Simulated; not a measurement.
Results of a calculation; reference values are marked as such.
Th22+, configuration [Xe] 4f14.

Level of theory: Dirac Kohn-Sham, relativistic LDA (MacDonald-Vosko exchange, VWN5 correlation), spin-unpolarised, spherical densities, finite nucleus; Fermi nuclear charge, rms radius 5.7848 fm (a radial shooting solver on a logarithmic mesh with Libxc functionals).

Energy parts (hartree):
part                       energy
total                 -26270.0162
kinetic                31652.6781
electron-nucleus      -66110.7887
Hartree                 8551.5692
exchange-correlation    -363.4748

Orbitals (lengths in bohr, moments of r in powers of bohr; r(max) is where P^2 peaks):
\begin{tabular}{lrrrrrr}
orbital & occ. & eigenvalue (hartree) & r(max) & <r> & <r^4> & <1/r> \\ \hline
1s1/2 & 2 & -4017.797 & 0.008504 & 0.01418 & 2.246e-07 & 117.1 \\
2s1/2 & 2 & -760.3427 & 0.05046 & 0.05874 & 0.00003075 & 29.50 \\
2p1/2 & 2 & -734.3575 & 0.03620 & 0.04768 & 0.00001767 & 29.46 \\
2p3/2 & 4 & -610.1234 & 0.04483 & 0.05757 & 0.00003203 & 22.15 \\
3s1/2 & 2 & -204.3179 & 0.1421 & 0.1526 & 0.001091 & 10.78 \\
3p1/2 & 2 & -192.3388 & 0.1316 & 0.1434 & 0.0009258 & 10.69 \\
3p3/2 & 4 & -163.7982 & 0.1488 & 0.1612 & 0.001429 & 8.760 \\
3d3/2 & 4 & -144.4151 & 0.1144 & 0.1391 & 0.0009058 & 8.672 \\
3d5/2 & 6 & -138.5089 & 0.1190 & 0.1444 & 0.001027 & 8.271 \\
4s1/2 & 2 & -64.62241 & 0.3159 & 0.3315 & 0.02208 & 4.638 \\
4p1/2 & 2 & -59.21477 & 0.3117 & 0.3298 & 0.02248 & 4.535 \\
4p3/2 & 4 & -51.76802 & 0.3452 & 0.3650 & 0.03326 & 3.867 \\
4d3/2 & 4 & -43.01596 & 0.3326 & 0.3614 & 0.03474 & 3.696 \\
4d5/2 & 6 & -41.61750 & 0.3423 & 0.3719 & 0.03870 & 3.556 \\
4f5/2 & 6 & -30.06981 & 0.2911 & 0.3600 & 0.04008 & 3.299 \\
4f7/2 & 8 & -29.70459 & 0.2954 & 0.3650 & 0.04213 & 3.247 \\
5s1/2 & 2 & -26.95467 & 0.6458 & 0.6648 & 0.3312 & 2.163 \\
5p1/2 & 2 & -24.75524 & 0.6610 & 0.6836 & 0.3762 & 2.076 \\
5p3/2 & 4 & -22.69920 & 0.7214 & 0.7412 & 0.5151 & 1.854 \\
\end{tabular}

The highest occupied level is 5p3/2 at -617.68 eV. For comparison, the ionisation energy in NIST's Atomic Spectra Database is 650 eV (theoretical). In exact Kohn-Sham theory the highest level is minus the ionisation energy, but local and semilocal functionals leave it too shallow, through self-interaction and a potential that decays too fast; potentials with the right tail come closer.

Cost: the calculation behind this took 0.14 s of wall time on one thread (processor not recorded).
